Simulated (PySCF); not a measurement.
Here is a job for PySCF.
```python
from pyscf import gto, scf, dft

mol = gto.M(
    atom='''
B     0.040853    0.052687   -0.050020
H    -1.183698   -0.160376   -0.101476
H     0.168741   -0.611535    0.937516
H     0.813141    0.605683   -0.661427
''',
    basis='cc-pvdz',
    charge=1,
    spin=1,
    verbose=4,
)

mf = dft.UKS(mol)
mf.xc = 'pbe'
mf.kernel()
g = mf.nuc_grad_method()
grad = g.kernel()
```

Q: What does this run give for the Mulliken (on the basis functions themselves) charges in atom order, HOMO energy, total energy, number of basis functions?

A: 
| Item | Result |
|---|---|
| Mulliken (on the basis functions themselves) charges in atom order | B1 0.26, H2 0.30, H3 0.29, H4 0.15 |
| HOMO energy | -18.07 eV |
| total energy | -26.093515 Ha |
| number of basis functions | 29 |

These values belong to the state on which the SCF converged, which isn't shown to be the lowest.
